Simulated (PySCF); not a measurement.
Structure with atom numbers: `[CH:1]#[C:2][Si@@:3]([CH3:4])([PH2:5])[SiH2:6][CH:7]=[CH2:8]`. Each H is labelled by its parent atom. Ha(C8) is cis to Si6; Ha(Si6) is pro-R; Hb(Si6) is pro-S; Hb(C8) is trans to Si6.

[PySCF 2.14: σ from GIAO-PBE0/pcSseg-1; geometry: GFN2-xTB; one averaged value for each set of equivalent atoms; one computed conformer; in vacuum; non-relativistic Hamiltonian]

Chemical shifts δ = σref − σ; 13C (σref 186.93) against TMS, all at this level.

**Question.** Do the 13C shifts follow the atomic charges (in e)? Tabulate both.

**Answer.** 
```
atoms  hybridisation  δ (ppm)  σ para (ppm)  Hirshfeld    IAO  Mulliken  ESP-fitted
   C8            sp2    144.8          -211      -0.08  -0.28     -0.15       -0.41
   C7            sp2    137.3          -213      -0.14  -0.41     -0.48       -0.05
   C1             sp    106.4          -181      -0.09  -0.20     -0.24       -0.33
   C2             sp     90.6          -165      -0.16  -0.32     -0.14       -0.18
   C4            sp3      0.6           -68      -0.21  -0.69     -0.59       -0.52
```

Correlation coefficients of δ with charge over these carbons: Hirshfeld +0.85, IAO +0.79, Mulliken +0.57, ESP-fitted +0.57; with the paramagnetic shielding -1.00. With so few points, grouped by hybridisation, these coefficients are fragile. Charge is one influence among several: hybridisation and low-lying excitations act through the paramagnetic term.

Shifts are as computed. Against solution values, carbons near 30 ppm lie about +3 ppm off and those near 130 ppm about +5 ppm. Of 1211 compounds with measured shifts, 218 miss one by over three times the rms of a fit or turn the order of signals round; such compounds aren't used in these exercises.

Timing: the PBE0/pcSseg-1 NMR shielding run behind this (19 atoms in its input) took 58 s of wall time on one thread of Arm Neoverse V1, with a peak memory of 1 GiB. The host was shared, so the time is rough.
